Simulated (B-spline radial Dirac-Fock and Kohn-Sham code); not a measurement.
# Rf²⁺: eigenvalues, ΔSCF and the reference

System: Rf²⁺ in the configuration [Rn] 5f14 7s2 (predicted ground configuration).

The density-functional columns are spherical, spin-unpolarised Dirac-Kohn-Sham results without Breit or QED terms: −ε is minus the orbital energy of the initial state and ΔSCF the difference of two total energies. The reference in the last column comes from Dirac-Fock energy differences between relaxed states, corrected for Breit and QED terms. All numbers are from a radial B-spline solver, in eV; a selection of levels is shown. For the 1s level of heavy atoms much of the gap between ΔSCF and the reference is the Breit and QED part, -1144.5 eV here; for other levels the error of the functional can be larger.

```
level    PBE −ε  PBE ΔSCF    LDA −ε  LDA ΔSCF  Dirac-Fock
    K  157139.6  158101.1  157028.6  157985.6    156825.2
   L1   30843.5   31030.4   30823.8   31010.9     31002.7
   L2   29934.2   30186.2   29923.5   30175.5     29998.5
   L3   22742.6   22918.4   22739.5   22915.6     22897.2
   M1    8092.6    8147.9    8087.3    8142.8      8217.8
   M2    7661.0    7722.2    7658.5    7719.8      7756.8
   M3    5952.0    6000.8    5951.4    6000.4      6056.7
   M4    5275.0    5335.1    5275.3    5335.4      5354.1
   M5    4957.5    5013.9    4957.9    5014.3      5041.4
   N1    2218.1    2241.6    2215.8    2239.4      2295.0
   N2    2013.2    2037.1    2012.2    2036.1      2078.2
   N3    1541.2    1561.7    1540.5    1561.1      1605.0
   N4    1219.7    1240.7    1219.7    1240.8      1267.9
   N5    1138.0    1158.2    1138.0    1158.3      1185.9
   N6     714.4     736.3     714.9     736.9       740.9
   N7     691.2     712.7     691.7     713.3       718.2
   O1     538.9     550.9     539.3     551.3       572.1
   O2     451.9     463.6     452.5     464.3       479.0
   O3     325.4     336.1     325.3     336.0       354.7
   O4     198.3     208.5     198.4     208.6       217.8
   O5     179.8     189.8     179.9     189.9       199.3
   O6     37.54     46.21     37.78     46.44       43.73
   O7     34.55     43.08     34.78     43.31       40.84
   P1     95.33     103.1     95.72     103.5       107.1
   P2     68.11     75.47     68.56     75.95       75.19
   P3     47.32     53.83     47.69     54.23       53.20
   Q1     20.27     24.07     20.63     24.46       22.14
```

Task: Order the estimates of the K (1s) level by their distance from the Dirac-Fock value, nearest first.
A. LDA ΔSCF
B. PBE −ε
C. LDA −ε
D. PBE ΔSCF

Result: C (203.4 eV), B (314.4 eV), A (1160.4 eV), D (1275.9 eV).

An eigenvalue near the reference for a deep level is a cancellation of errors: it lacks relaxation, carries self-interaction and omits Breit and QED terms.

For the outermost level NIST gives 23.84 ± 0.04 eV (theoretical); the differences from it are PBE −ε -3.57, PBE ΔSCF +0.23, LDA −ε -3.21, LDA ΔSCF +0.62, Dirac-Fock -1.70 eV.

Values without a named source are computed, but for edge energies of neutral atoms, which are taken from tables.

One of the runs behind this took 26 s on one thread of Arm Neoverse N1. The host was shared with other jobs.
